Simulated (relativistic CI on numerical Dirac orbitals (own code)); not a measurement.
Radial Dirac CI calculation of Po IV.

Command:

```sh
python run_levels.py task.json out
```

Input:

```
atom Po  Z=84  charge=3  electrons=81
nucleus A=209  rms_radius_fm=5.5628
hamiltonian dirac-coulomb  breit=on  qed=on  c_scale=1
orbitals kli  potential=per-configuration
slater_scale 1
correlation none
mixing on
grid step=0.0125 r_max=80.9
scf mixing=0.4 start=green max_iterations=150 tolerance=2e-08 node_fill=0.05
configurations
  [Xe] 4f14 5d10 6s2 6p
  [Xe] 4f14 5d10 6s 6p2
  [Xe] 4f14 5d10 6s2 6d
  [Xe] 4f14 5d10 6p3
  [Xe] 4f14 5d10 6s2 7s
end
```

Output:

```
SCF 1: [Xe] 4f14 5d10 6s2 6p
 iter      energy (Ha)   residual   last orbital (Ha)
    1    -22169.541422   3.75e+00     -2.20792
    2    -22224.005862   1.05e+00     -1.46903
    3    -22228.645113   2.71e-01     -1.24461
    4    -22228.949056   1.48e-01     -1.25043
    5    -22228.995084   1.03e-02     -1.22399
    6    -22228.994236   6.01e-03     -1.22165
    7    -22228.995190   5.32e-04     -1.22206
    8    -22228.995295   2.56e-05     -1.22195
    9    -22228.995300   1.47e-05     -1.22197
   10    -22228.995298   5.35e-06     -1.22197
   11    -22228.995298   8.09e-08     -1.22197
   12    -22228.995298   1.06e-08     -1.22197
SCF 2: [Xe] 4f14 5d10 6s 6p2
 iter      energy (Ha)   residual   last orbital (Ha)
    1    -22169.379465   3.74e+00     -2.20792
    2    -22223.550497   1.05e+00     -1.46394
    3    -22228.187284   2.72e-01     -1.24025
    4    -22228.485042   1.48e-01     -1.24923
    5    -22228.530562   8.50e-03     -1.22374
    6    -22228.530051   5.74e-03     -1.22237
    7    -22228.530952   2.74e-04     -1.22281
    8    -22228.531020   4.92e-05     -1.22275
    9    -22228.531014   1.44e-05     -1.22276
   10    -22228.531012   2.00e-06     -1.22276
   11    -22228.531012   4.18e-08     -1.22276
   12    -22228.531012   1.00e-08     -1.22276
SCF 3: [Xe] 4f14 5d10 6s2 6d
 iter      energy (Ha)   residual   last orbital (Ha)
    1    -22169.478054   3.75e+00     -1.27809
    2    -22223.497548   1.05e+00     -0.85493
    3    -22228.125692   2.72e-01     -0.74216
    4    -22228.420817   1.50e-01     -0.74066
      ... 20 steps not shown
SCF 5: [Xe] 4f14 5d10 6s2 7s
 iter      energy (Ha)   residual   last orbital (Ha)
    1    -22170.098377   3.73e+00     -1.06096
    2    -22223.486399   1.05e+00     -0.83838
    3    -22228.141429   2.69e-01     -0.75884
    4    -22228.435814   1.51e-01     -0.75712
    5    -22228.479794   6.87e-03     -0.74753
    6    -22228.479706   4.37e-03     -0.74660
    7    -22228.480471   2.50e-04     -0.74668
    8    -22228.480454   1.68e-04     -0.74660
    9    -22228.480483   4.21e-05     -0.74661
   10    -22228.480478   8.93e-06     -0.74661
   11    -22228.480477   2.13e-07     -0.74661
   12    -22228.480477   9.46e-09     -0.74661
orbital energies (Ha): 5s -7.4782  5p1/2 -5.8198  5p3/2 -4.8359  5d3/2 -2.4940  5d5/2 -2.3681  6s -1.7451  6p1/2 -1.3505  6p3/2 -1.2220
configuration averages (Ha): Dirac-Coulomb, Breit, QED
  6s2 6p                      -22228.995298   26.976821   18.657372
  6s 6p2                      -22228.531012   26.976851   18.655298
  6s2 6d                      -22228.465530   26.975562   18.657317
  6p3                         -22227.983207   26.976862   18.653141
  6s2 7s                      -22228.480477   26.975877   18.657953
levels: no., configuration, term, J, E (cm-1), weight
   1 6s2 6p                 2P*  1/2              0.0  0.99
   2 6s2 6p                 2P*  3/2          27628.8  0.98
   3 6s 6p2                 4P   1/2          74557.5  0.89
   4 6s 6p2                 4P   3/2          90711.9  0.97
   5 6s 6p2                 4P   5/2         100876.4  0.71
   6 6s 6p2                 2D   3/2         115699.3  0.66
   7 6s2 6d                 2D   5/2         125447.5  0.40
   8 6s2 7s                 2S   1/2         133838.4  0.57
   9 6s2 7s                 2S   1/2         134429.5  0.41
  10 6s2 6d                 2D   3/2         142963.9  0.69
  11 6s2 6d                 2D   5/2         150787.9  0.56
  12 6s 6p2                 2S   1/2         162473.8  0.59
  13 6s 6p2                 2P   3/2         167439.5  0.84
  14 6p3                    4S*  3/2         214830.1  0.60
lowest total energy -22183.459976 Ha
end: converged
```

With so few configurations and no correlation, terms lie too far apart (by 10 to 50 % or more near neutrality), their order can be wrong, and levels of other configurations are missing.
